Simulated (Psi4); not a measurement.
Cl2La, charge -1, singlet, geometry from GFN2-xTB of the parent state (such geometries of metal compounds can be far from the true shape) (the multiplicity is a formal guess) (core potentials on La) (a gas-phase anion, which may not be bound at this level).

Here is a job for Psi4.
```
memory 2 GB

molecule {
-1 1
  La    0.36485616   -0.02410135    0.43097571
  Cl    0.88248530    0.35302679   -1.96996053
  Cl   -2.10582653   -0.27221638    0.52492433
}

set basis def2-svp

energy('m06-2x')
print_variables()
```

**Question.** What does this run give for the number of basis functions, nuclear repulsion energy?

**Answer.** 
- number of basis functions: 68
- nuclear repulsion energy: 118.4345 Eh

Neither value depends on whether the anion is bound: the first is set by the basis, the second by the geometry and the nuclear charges, with La's reduced by the electrons in its core potential.
